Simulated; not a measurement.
Reactions of GeH8N2O2Si (`[NH2][GeH2][Si](N)(O)O`).

Program: an electronic-structure code. Geometries: PBE0-D4/def2-TZVP. ΔE: electronic, gas phase. CBS: MP2 limit from def2 TZ/QZ plus the TZ coupled-cluster correction, frozen cores. This one scheme is used for every species. For Ge outer-core shells are correlated without core-valence functions, which leaves a few kJ/mol of doubt a bond. Scalar relativity is left out up to krypton. One conformer a species, not always the lowest.

(1) Order these by ΔE at CCSD(T)/CBS, lowest first. (Best estimate.)
A. `[NH2][GeH2][Si](N)(O)O` + `N[SiH2]F` → `N[SiH](F)[Si](N)(O)O` + `[NH2][GeH3]`
B. `[NH2][GeH2][Si](N)(O)O` + `C=N` → `C=[N][GeH2][NH2]` + `N[SiH](O)O`
C. `[NH2][GeH2][Si](N)(O)O` + HCl → `[NH2][GeH2][Cl]` + `N[SiH](O)O`
D. `[NH2][GeH2][Si](N)(O)O` + `OCO` → `[NH2][GeH2][CH2]O` + `N[Si](O)(O)O`
E. `[NH2][GeH2][Si](N)(O)O` + `N[SiH2]O[SiH](N)Cl` → `[NH2][GeH2][O][SiH](N)Cl` + `N[SiH2][Si](N)(O)O`
F. `[NH2][GeH2][Si](N)(O)O` + `N[SiH2]S` → `N[SiH2][S][GeH2][NH2]` + `N[SiH](O)O`

Largest T1 diagnostic: 0.012, for `C=[N][GeH2][NH2]`.

## Answers

(1) D (-149.7 kJ/mol), C (-86.2 kJ/mol), F (-68.6 kJ/mol), B (-8.9 kJ/mol), A (+20.9 kJ/mol), E (+81.7 kJ/mol).

Wall times of runs on species here: PBE0-D4/def2-TZVP vibrational analysis (8 runs), 1.5 s to 1.7 min each. They ran on 2 to 4 threads of various AMD EPYC and Arm Neoverse processors (where recorded). Some shared hosts; development build.
